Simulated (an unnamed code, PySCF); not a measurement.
CH4Cl2OSi. Atoms are numbered in the order given.

```xyz
9

Si     0.1495    -0.0722     0.4978
Cl     0.2193     1.7852    -0.3885
Cl     1.6463    -1.2489    -0.2409
O     -1.2630    -0.8031     0.1161
C     -2.5533    -0.2457     0.0978
H      0.3464     0.1048     1.9530
H     -3.2166    -0.9272    -0.4534
H     -2.9521    -0.1235     1.1194
H     -2.5628     0.7366    -0.4038
```

Coordinates come from a PBE0-D3(BJ)/def2-SVP optimisation. The values are those of a single conformer.

Vertical ionisation energy (IE) and electron affinity (EA) in eV. Rows of orbital energies are one-electron estimates. Where ΔSCF, EOM or ADC give a negative EA the extra electron is unbound and the value depends on the basis.

```tsv
level	IE	EA
−ε(HOMO), −ε(LUMO), M06-2X/def2-TZVP (PySCF)	10.39	-1.24
−ε(HOMO), −ε(LUMO), PBE/def2-TZVP (PySCF)	7.29	0.53
ΔSCF, PBE0/def2-SVPD (unnamed code), final states of multiplicity 2 and 2	11.00	-1.45
ΔSCF, PBE/def2-SVPD (unnamed code), final states of multiplicity 2 and 2	10.44	-1.22
```

**Question.** What vertical singlet–triplet gap does ΔSCF give with PBE0/def2-SVPD (unnamed code) and with PBE/def2-SVPD (unnamed code)? (An estimate is asked for; the answer gives what the named calculation found.)

**Answer.** 7.52 and 6.85 eV (triplet above singlet where positive).
